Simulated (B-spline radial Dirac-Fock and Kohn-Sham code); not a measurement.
**Cf³⁺: photoemission with 3070 eV photons**

System: Cf³⁺ in the configuration 1s2 2s2 2p6 3s2 3p6 3d10 4s2 4p6 4d10 4f14 5s2 5p6 5d10 5f9 6s2 6p6.

The computed values come from a radial B-spline solver: a relativistic central-field model (Hartree-Slater potential of the initial state, Latter tail, multipole expansion of the photon field, Dirac-Fock thresholds). The asymmetry parameter β is from the dipole term alone. Kinetic energies are from the vacuum level. Open shells are spread statistically over j, without multiplet splitting.

The last column is dσ/dΩ = σ/(4π) · [1 + β P₂(cos θ)] at θ = 0° from the polarisation vector of linearly polarised light.

```
subshell  electrons  binding (eV)  kinetic (eV)  σ (kb)     β  dσ/dΩ (kb/sr)
      4s          2        1857.9        1212.1    11.5  1.51           2.29
   4p1/2          2        1666.9        1403.1    12.6  1.34           2.35
   4p3/2          4        1333.8        1736.2    43.3  1.32           8.01
   4d3/2          4        1032.9        2037.1    56.7  1.13           9.64
   4d5/2          6         973.1        2096.9       ?     ?              ?
   4f5/2          6         575.1        2494.9    50.4  1.07           8.32
   4f7/2          8         559.3        2510.7    62.7  1.06           10.3
      5s          2         458.4        2611.6    3.83  1.61          0.795
   5p1/2          2         379.0        2691.0    4.09  1.61          0.850
   5p3/2          4         295.8        2774.2    11.7  1.51           2.34
   5d3/2          4         177.2        2892.8    11.8  1.32           2.18
   5d5/2          6         164.6        2905.4    16.3  1.42           3.14
   5f5/2       3.86         38.43        3031.6    3.59  1.12          0.606
   5f7/2       5.14         36.66        3033.3    4.37  1.10          0.731
      6s          2         93.90        2976.1   0.832  1.63          0.174
   6p1/2          2         67.77        3002.2   0.776  1.65          0.164
   6p3/2          4         53.18        3016.8    1.95  1.54          0.395
```

**Question.** What are σ and β for 4d5/2?

**Answer.** σ = 80.2 kb, the largest of all subshells and 21 % of the total, and β = 1.30, which gives dσ/dΩ = 14.7 kb/sr.
